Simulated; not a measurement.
Nudged elastic band run: C₂H₇GeNSi

The input (input.yaml):

```yaml
crystal:
  periodic: [false, false, false]
  atoms:
    - { symbol: Ge, position_ang: [-1.346974, 1.053511, 1.411022] }
    - { symbol: "N", position_ang: [-0.54992, 0.819358, -0.255284] }
    - { symbol: C, position_ang: [0.335857, -0.173954, -0.531718] }
    - { symbol: C, position_ang: [0.918327, -1.212898, 0.110158] }
    - { symbol: Si, position_ang: [1.479966, -1.118557, -1.608996] }
    - { symbol: H, position_ang: [-0.254484, 1.292187, 2.471455] }
    - { symbol: H, position_ang: [-2.258451, 2.283946, 1.257149] }
    - { symbol: H, position_ang: [-2.158738, -0.205867, 1.77159] }
    - { symbol: H, position_ang: [-0.770651, 1.454611, -1.013306] }
    - { symbol: H, position_ang: [0.897906, -1.654684, 1.108473] }
    - { symbol: H, position_ang: [2.811284, -0.570935, -2.003077] }
    - { symbol: H, position_ang: [0.972878, -2.021817, -2.683466] }
basis:
  gaussian: { orbitals: def2-SVP }
hamiltonian:
  xc: b3lyp
  dispersion: d4
neb:
  order_check: false
  images: 7
  f_tol: 0.05
  max_iterations: 60
  final_atoms:
    - { symbol: Ge, position_ang: [-1.6385657, 1.23446055, 0.58365469] }
    - { symbol: "N", position_ang: [-0.07463759, 0.34809342, 1.04799739] }
    - { symbol: C, position_ang: [0.65738864, -0.38327498, 0.16732269] }
    - { symbol: C, position_ang: [1.77890847, -1.13670299, 0.13006035] }
    - { symbol: Si, position_ang: [0.99336629, -1.06764346, -1.50101278] }
    - { symbol: H, position_ang: [-2.69519583, 0.21692734, 0.11060707] }
    - { symbol: H, position_ang: [-2.09530017, 1.94811607, 1.8694429] }
    - { symbol: H, position_ang: [-1.34155443, 2.24514607, -0.54050412] }
    - { symbol: H, position_ang: [0.2657558, 0.38562805, 2.00670575] }
    - { symbol: H, position_ang: [2.55122209, -1.45340077, 0.83394889] }
    - { symbol: H, position_ang: [1.49431425, -0.20612933, -2.61151339] }
    - { symbol: H, position_ang: [0.18129819, -2.18631896, -2.06270946] }
  initial_path:
    images:
      - { positions_ang: [[-1.346974, 1.053511, 1.411022], [-0.54992, 0.819358, -0.255284], [0.335857, -0.173954, -0.531718], [0.918327, -1.212898, 0.110158], [1.479966, -1.118557, -1.608996], [-0.254484, 1.292187, 2.471455], [-2.258451, 2.283946, 1.257149], [-2.158738, -0.205867, 1.77159], [-0.770651, 1.454611, -1.013306], [0.897906, -1.654684, 1.108473], [2.811284, -0.570935, -2.003077], [0.972878, -2.021817, -2.683466]] }
      - { positions_ang: [[-1.25056764, 1.12632469, 1.38475141], [-0.6634598, 0.72237424, -0.26612127], [0.2551049, -0.25431203, -0.54110842], [0.83061779, -1.37897868, -0.01552146], [1.51376921, -1.03664053, -1.50959889], [-0.12557447, 1.52855127, 2.20789803], [-2.25401572, 2.289634, 1.27728768], [-1.88423169, -0.05837082, 1.94245126], [-1.01409605, 1.24633683, -1.00436667], [0.74835933, -1.96560785, 0.81041713], [2.78079583, -0.52362199, -1.58079616], [1.14029831, -1.75078811, -2.67129264]] }
      - { positions_ang: [[-1.15416129, 1.19913837, 1.35848081], [-0.7769996, 0.62539048, -0.27695854], [0.1743528, -0.33467006, -0.55049883], [0.74290858, -1.54505936, -0.14120092], [1.54757242, -0.95472406, -1.41020178], [0.00333506, 1.76491553, 1.94434106], [-2.24958043, 2.295322, 1.29742636], [-1.60972539, 0.08912535, 2.11331253], [-1.25754109, 1.03806266, -0.99542734], [0.59881265, -2.2765317, 0.51236125], [2.75030766, -0.47630898, -1.15851533], [1.30771862, -1.47975923, -2.65911928]] }
      - { positions_ang: [[-1.05775493, 1.27195206, 1.33221022], [-0.89053939, 0.52840672, -0.28779581], [0.0936007, -0.4150281, -0.55988925], [0.65519936, -1.71114003, -0.26688039], [1.58137563, -0.87280759, -1.31080467], [0.1322446, 2.0012798, 1.6807841], [-2.24514515, 2.30101, 1.31756505], [-1.33521908, 0.23662153, 2.28417379], [-1.50098614, 0.82978849, -0.98648801], [0.44926598, -2.58745556, 0.21430538], [2.71981949, -0.42899597, -0.73623449], [1.47513893, -1.20873034, -2.64694593]] }
      - { positions_ang: [[-0.96134857, 1.34476574, 1.30593963], [-1.00407919, 0.43142296, -0.29863308], [0.0128486, -0.49538613, -0.56927966], [0.56749015, -1.87722071, -0.39255985], [1.61517884, -0.79089112, -1.21140755], [0.26115413, 2.23764407, 1.41722713], [-2.24070987, 2.306698, 1.33770373], [-1.06071278, 0.3841177, 2.45503506], [-1.74443118, 0.62151432, -0.97754868], [0.2997193, -2.89837941, -0.08375049], [2.68933132, -0.38168296, -0.31395366], [1.64255924, -0.93770146, -2.63477257]] }
      - { positions_ang: [[-1.13065285, 1.31718945, 1.12536839], [-0.77171879, 0.41059058, 0.03802454], [0.17398361, -0.46735834, -0.38512907], [0.87034473, -1.69209128, -0.2619048], [1.4597257, -0.8600792, -1.28380886], [-0.47793336, 1.73246488, 1.09057212], [-2.20435744, 2.21705251, 1.47063852], [-1.13092319, 0.84937479, 1.70615027], [-1.24188444, 0.56254275, -0.23148507], [0.862595, -2.53713475, 0.14567435], [2.39057706, -0.33779456, -0.88834359], [1.27724397, -1.24985583, -2.49175679]] }
      - { positions_ang: [[-1.29995714, 1.28961315, 0.94479716], [-0.53935839, 0.38975819, 0.37468215], [0.33511862, -0.43933056, -0.20097848], [1.17319931, -1.50696185, -0.13124975], [1.30427257, -0.92926729, -1.35621017], [-1.21702085, 1.2272857, 0.7639171], [-2.16800502, 2.12740703, 1.60357331], [-1.20113361, 1.31463189, 0.95726547], [-0.73933769, 0.50357118, 0.51457854], [1.4254707, -2.17589009, 0.3750992], [2.09182279, -0.29390615, -1.46273352], [0.91192871, -1.56201021, -2.34874102]] }
      - { positions_ang: [[-1.46926142, 1.26203685, 0.76422593], [-0.30699799, 0.36892581, 0.71133977], [0.49625363, -0.41130277, -0.0168279], [1.47605389, -1.32183242, -0.0005947], [1.14881943, -0.99845537, -1.42861148], [-1.95610834, 0.72210652, 0.43726209], [-2.1316526, 2.03776155, 1.73650811], [-1.27134402, 1.77988898, 0.20838068], [-0.23679095, 0.44459962, 1.26064215], [1.98834639, -1.81464543, 0.60452405], [1.79306852, -0.25001774, -2.03712345], [0.54661345, -1.87416459, -2.20572524]] }
      - { positions_ang: [[-1.6385657, 1.23446055, 0.58365469], [-0.07463759, 0.34809342, 1.04799739], [0.65738864, -0.38327498, 0.16732269], [1.77890847, -1.13670299, 0.13006035], [0.99336629, -1.06764346, -1.50101278], [-2.69519583, 0.21692734, 0.11060707], [-2.09530017, 1.94811607, 1.8694429], [-1.34155443, 2.24514607, -0.54050412], [0.2657558, 0.38562805, 2.00670575], [2.55122209, -1.45340077, 0.83394889], [1.49431425, -0.20612933, -2.61151339], [0.18129819, -2.18631896, -2.06270946]] }
```

Launched with:

```bash
$ dft run input.yaml --threads 2 --pin off --max-ram 3072MiB --backend cpu --events-out ev --progress --plain --runs-dir out
```

Output, in part (warnings, iteration lines):

```
NEB end point (image 0): max|allowed force component| = 9.442e-3 eV/Å (the criterion of neb.relax_end_points is 1.000e-2)
NEB end point (image 8): max|allowed force component| = 8.966e-3 eV/Å (the criterion of neb.relax_end_points is 1.000e-2)
NEB iter   1: max|band force component| = 3.495e4 eV/Å  barrier→ = 3074.9744 eV  barrier← = 3074.9540 eV  Δτ_max = 0.2000 Å  (285 SCF iters)
NEB iter   2: max|band force component| = 2.902e3 eV/Å  barrier→ = 562.7441 eV  barrier← = 562.7237 eV  Δτ_max = 0.1986 Å  (237 SCF iters)
NEB iter   3: max|band force component| = 1.351e3 eV/Å  barrier→ = 398.1720 eV  barrier← = 398.1516 eV  Δτ_max = 0.2000 Å  (250 SCF iters)
NEB iter   4: max|band force component| = 1.246e3 eV/Å  barrier→ = 269.0799 eV  barrier← = 269.0595 eV  Δτ_max = 0.2000 Å  (248 SCF iters)
NEB iter   5: max|band force component| = 9.603e2 eV/Å  barrier→ = 235.5696 eV  barrier← = 235.5492 eV  Δτ_max = 0.1477 Å  (222 SCF iters)
NEB iter   6: max|band force component| = 7.800e2 eV/Å  barrier→ = 211.0783 eV  barrier← = 211.0580 eV  Δτ_max = 0.1823 Å  (215 SCF iters)
NEB iter   7: max|band force component| = 5.187e2 eV/Å  barrier→ = 174.0547 eV  barrier← = 174.0343 eV  Δτ_max = 0.2000 Å  (222 SCF iters)
NEB iter   8: max|band force component| = 1.195e2 eV/Å  barrier→ = 109.4656 eV  barrier← = 109.4452 eV  Δτ_max = 0.2000 Å  (223 SCF iters)
NEB iter   9: max|band force component| = 8.770e1 eV/Å  barrier→ = 71.6649 eV  barrier← = 71.6445 eV  Δτ_max = 0.1002 Å  (224 SCF iters)
NEB iter  10: max|band force component| = 7.814e1 eV/Å  barrier→ = 53.3352 eV  barrier← = 53.3148 eV  Δτ_max = 0.1002 Å  (223 SCF iters)
NEB iter  11: max|band force component| = 5.976e1 eV/Å  barrier→ = 37.8593 eV  barrier← = 37.8389 eV  Δτ_max = 0.2000 Å  (217 SCF iters)
NEB iter  12: max|band force component| = 3.605e1 eV/Å  barrier→ = 26.7064 eV  barrier← = 26.6860 eV  Δτ_max = 0.2000 Å  (211 SCF iters)
NEB iter  13: max|band force component| = 3.006e1 eV/Å  barrier→ = 18.0751 eV  barrier← = 18.0547 eV  Δτ_max = 0.2000 Å  (220 SCF iters)
NEB iter  14: max|band force component| = 2.245e1 eV/Å  barrier→ = 14.0968 eV  barrier← = 14.0764 eV  Δτ_max = 0.2000 Å  (230 SCF iters)
NEB iter  15: max|band force component| = 1.321e1 eV/Å  barrier→ = 10.5919 eV  barrier← = 10.5715 eV  Δτ_max = 0.2000 Å  (234 SCF iters)
NEB iter  16: max|band force component| = 7.216e0 eV/Å  barrier→ = 8.2203 eV  barrier← = 8.1999 eV  Δτ_max = 0.2000 Å  (235 SCF iters)
NEB iter  17: max|band force component| = 3.469e0 eV/Å  barrier→ = 6.4344 eV  barrier← = 6.4140 eV  Δτ_max = 0.1971 Å  (228 SCF iters)
NEB iter  18: max|band force component| = 2.775e0 eV/Å  barrier→ = 5.1026 eV  barrier← = 5.0822 eV  Δτ_max = 0.2000 Å  (232 SCF iters)
NEB iter  19: max|band force component| = 2.463e0 eV/Å  barrier→ = 4.8554 eV  barrier← = 4.8350 eV  Δτ_max = 0.2000 Å  (226 SCF iters)
NEB iter  20: max|band force component| = 2.418e0 eV/Å  barrier→ = 4.8162 eV  barrier← = 4.7958 eV  Δτ_max = 0.2000 Å  (221 SCF iters)
NEB iter  21: max|band force component| = 1.454e0 eV/Å  barrier→ = 4.2347 eV  barrier← = 4.2143 eV  Δτ_max = 0.1984 Å  (221 SCF iters)
NEB iter  22: max|band force component| = 1.604e0 eV/Å  barrier→ = 4.1606 eV  barrier← = 4.1402 eV  Δτ_max = 0.1025 Å  (223 SCF iters)
NEB iter  23: max|band force component| = 1.715e0 eV/Å  barrier→ = 3.9381 eV  barrier← = 3.9177 eV  Δτ_max = 0.0506 Å  (214 SCF iters)
NEB iter  24: max|band force component| = 7.490e-1 eV/Å  barrier→ = 3.8663 eV  barrier← = 3.8459 eV  Δτ_max = 0.1000 Å  (213 SCF iters)
NEB iter  25: max|band force component| = 5.476e-1 eV/Å  barrier→ = 3.7920 eV  barrier← = 3.7716 eV  Δτ_max = 0.0994 Å  (211 SCF iters)
NEB iter  26: max|band force component| = 4.204e-1 eV/Å  barrier→ = 3.7703 eV  barrier← = 3.7499 eV  CI = image 5  Δτ_max = 0.1014 Å  (212 SCF iters)
NEB iter  27: max|band force component| = 5.314e-1 eV/Å  barrier→ = 3.7232 eV  barrier← = 3.7028 eV  CI = image 5  Δτ_max = 0.0501 Å  (214 SCF iters)
NEB iter  28: max|band force component| = 5.906e-1 eV/Å  barrier→ = 3.6947 eV  barrier← = 3.6743 eV  CI = image 5  Δτ_max = 0.0501 Å  (218 SCF iters)
NEB iter  29: max|band force component| = 7.259e-1 eV/Å  barrier→ = 3.6875 eV  barrier← = 3.6671 eV  CI = image 5  Δτ_max = 0.0251 Å  (208 SCF iters)
NEB iter  30: max|band force component| = 6.587e-1 eV/Å  barrier→ = 3.6815 eV  barrier← = 3.6612 eV  CI = image 5  Δτ_max = 0.0251 Å  (211 SCF iters)
NEB iter  31: max|band force component| = 6.986e-1 eV/Å  barrier→ = 3.6728 eV  barrier← = 3.6524 eV  CI = image 5  Δτ_max = 0.0251 Å  (210 SCF iters)
NEB iter  32: max|band force component| = 9.028e-1 eV/Å  barrier→ = 3.6645 eV  barrier← = 3.6441 eV  CI = image 5  Δτ_max = 0.0502 Å  (212 SCF iters)
NEB iter  33: max|band force component| = 1.254e0 eV/Å  barrier→ = 3.6435 eV  barrier← = 3.6232 eV  CI = image 5  Δτ_max = 0.1005 Å  (200 SCF iters)
NEB iter  34: max|band force component| = 1.533e0 eV/Å  barrier→ = 3.5547 eV  barrier← = 3.5343 eV  CI = image 5  Δτ_max = 0.1006 Å  (202 SCF iters)
NEB iter  35: max|band force component| = 1.378e0 eV/Å  barrier→ = 3.6245 eV  barrier← = 3.6042 eV  CI = image 5  Δτ_max = 0.0503 Å  (209 SCF iters)
NEB iter  36: max|band force component| = 1.015e0 eV/Å  barrier→ = 3.6458 eV  barrier← = 3.6254 eV  CI = image 5  Δτ_max = 0.0501 Å  (200 SCF iters)
NEB iter  37: max|band force component| = 8.771e-1 eV/Å  barrier→ = 3.6017 eV  barrier← = 3.5813 eV  CI = image 5  Δτ_max = 0.1001 Å  (196 SCF iters)
NEB iter  38: max|band force component| = 9.919e-1 eV/Å  barrier→ = 3.5044 eV  barrier← = 3.4840 eV  CI = image 5  Δτ_max = 0.1997 Å  (196 SCF iters)
NEB iter  39: max|band force component| = 1.732e0 eV/Å  barrier→ = 3.3275 eV  barrier← = 3.3071 eV  CI = image 5  Δτ_max = 0.1936 Å  (201 SCF iters)
NEB iter  40: max|band force component| = 2.536e0 eV/Å  barrier→ = 3.5037 eV  barrier← = 3.4834 eV  CI = image 5  Δτ_max = 0.2000 Å  (201 SCF iters)
NEB iter  41: max|band force component| = 2.348e0 eV/Å  barrier→ = 3.7842 eV  barrier← = 3.7638 eV  CI = image 5  Δτ_max = 0.1998 Å  (214 SCF iters)
NEB iter  42: max|band force component| = 2.845e0 eV/Å  barrier→ = 4.1019 eV  barrier← = 4.0815 eV  CI = image 5  Δτ_max = 0.1986 Å  (218 SCF iters)
NEB iter  43: max|band force component| = 2.831e0 eV/Å  barrier→ = 4.2822 eV  barrier← = 4.2618 eV  CI = image 5  Δτ_max = 0.2000 Å  (219 SCF iters)
NEB iter  44: max|band force component| = 3.661e0 eV/Å  barrier→ = 4.3199 eV  barrier← = 4.2995 eV  CI = image 5  Δτ_max = 0.1996 Å  (211 SCF iters)
NEB iter  45: max|band force component| = 4.276e0 eV/Å  barrier→ = 4.4939 eV  barrier← = 4.4735 eV  CI = image 5  Δτ_max = 0.1997 Å  (215 SCF iters)
NEB iter  46: max|band force component| = 3.928e0 eV/Å  barrier→ = 4.4551 eV  barrier← = 4.4348 eV  CI = image 5  Δτ_max = 0.2000 Å  (214 SCF iters)
NEB iter  47: max|band force component| = 3.913e0 eV/Å  barrier→ = 4.5335 eV  barrier← = 4.5131 eV  CI = image 5  Δτ_max = 0.2000 Å  (213 SCF iters)
NEB iter  48: max|band force component| = 3.390e0 eV/Å  barrier→ = 4.7253 eV  barrier← = 4.7049 eV  CI = image 7  Δτ_max = 0.2000 Å  (208 SCF iters)
NEB iter  49: max|band force component| = 2.794e0 eV/Å  barrier→ = 4.8367 eV  barrier← = 4.8163 eV  CI = image 7  Δτ_max = 0.2000 Å  (222 SCF iters)
NEB iter  50: max|band force component| = 2.430e0 eV/Å  barrier→ = 4.6112 eV  barrier← = 4.5908 eV  CI = image 7  Δτ_max = 0.1997 Å  (223 SCF iters)
NEB iter  51: max|band force component| = 2.196e0 eV/Å  barrier→ = 4.1877 eV  barrier← = 4.1673 eV  CI = image 7  Δτ_max = 0.2000 Å  (218 SCF iters)
NEB iter  52: max|band force component| = 3.551e0 eV/Å  barrier→ = 3.9037 eV  barrier← = 3.8833 eV  CI = image 7  Δτ_max = 0.1997 Å  (217 SCF iters)
NEB iter  53: max|band force component| = 3.432e0 eV/Å  barrier→ = 3.8150 eV  barrier← = 3.7946 eV  CI = image 5  Δτ_max = 0.2000 Å  (220 SCF iters)
NEB iter  54: max|band force component| = 1.933e0 eV/Å  barrier→ = 3.7024 eV  barrier← = 3.6820 eV  CI = image 5  Δτ_max = 0.2000 Å  (221 SCF iters)
NEB iter  55: max|band force component| = 1.948e0 eV/Å  barrier→ = 3.5525 eV  barrier← = 3.5321 eV  CI = image 5  Δτ_max = 0.1015 Å  (223 SCF iters)
NEB iter  56: max|band force component| = 1.578e0 eV/Å  barrier→ = 3.7426 eV  barrier← = 3.7222 eV  CI = image 4  Δτ_max = 0.1018 Å  (215 SCF iters)
NEB iter  57: max|band force component| = 1.211e0 eV/Å  barrier→ = 3.5221 eV  barrier← = 3.5017 eV  CI = image 5  Δτ_max = 0.1005 Å  (211 SCF iters)
NEB iter  58: max|band force component| = 1.232e0 eV/Å  barrier→ = 3.8488 eV  barrier← = 3.8284 eV  CI = image 4  Δτ_max = 0.1005 Å  (212 SCF iters)
NEB iter  59: max|band force component| = 1.448e0 eV/Å  barrier→ = 3.6542 eV  barrier← = 3.6338 eV  CI = image 4  Δτ_max = 0.1012 Å  (212 SCF iters)
NEB iter  60: max|band force component| = 1.495e0 eV/Å  barrier→ = 3.5101 eV  barrier← = 3.4897 eV  CI = image 4  Δτ_max = 0.1019 Å  (213 SCF iters)
Error: NEB band did not converge after 60 iterations: max|band force component| = 1.50e0 eV/Å (threshold 5.0e-2); raise `neb.max_iterations` in a new run, which can start from the last band evaluated (`neb.initial_path`, with `crystal.atoms` and `neb.final_atoms` set to its first and last images), …
```

The run ended unconverged. The band didn't meet its force threshold, so its energies are provisional: the largest band force was still 1.50 eV/Å, and over the last iterations the top moved between 3.51 and 3.85 eV. Neighbouring images lie up to 3.4 Å apart, so the band is torn or far too coarse.

Final band (atoms are numbered from 1 in the order of the input):

```
image  path coordinate (Å)  energy (kJ/mol)  angle Ge1–N2–C3 (°)
    0                 0.00              0.0                  124
    1                 2.52             19.8                  120
    2                 5.04             52.1                  119
    3                 7.56              2.2                  124
    4                10.07            338.7                  134
    5                13.05            329.1                  171
    6                16.40             66.6                  101
    7                19.76            197.1                  114
    8                23.13              2.0                  123
```

The run took 30 min on 2 threads of Arm Neoverse V1, with other jobs on the host, peak memory 0.38 GiB.
